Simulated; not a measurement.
Starting geometry of a relaxation: HfF4 (intended: SMILES [F][Hf]([F])([F])[F]), every atom displaced at random, sigma 0.10 A.

```xyz
5

Hf    -0.0702     0.0201     0.0362
F      1.1974     0.8665    -1.1029
F      1.0137    -1.3019     1.1305
F     -1.3865    -0.8277    -0.9827
F     -0.7544     1.2430     0.9189
```
Charge 0, spin multiplicity 1.

Does this structure survive relaxation with PBE0/def2-TZVP with def2 ECPs, restricted, and what comes out?

After 5 energy evaluations the energy has fallen by 32.2 kcal/mol and the intended bonds are there. The end point (Td): minimum.

Final geometry:
Bond lengths (Å): Hf1–F2 1.897, Hf1–F3 1.897, Hf1–F4 1.897, Hf1–F5 1.897; angles (°): F2–Hf1–F3 109.5, F2–Hf1–F4 109.5, F2–Hf1–F5 109.5, F3–Hf1–F4 109.5, F3–Hf1–F5 109.5, F4–Hf1–F5 109.5.

Spin–orbit coupling is left out, which matters for heavy atoms. Bonds are judged by distance (1.2 times the sum of covalent radii, 1.32 for bridging hydrogen, 1.5 where pieces are held stiffly; atoms across a flat four-ring of two O, N, S or halogen bridges, and doubly bridged s-block atoms, are not joined).
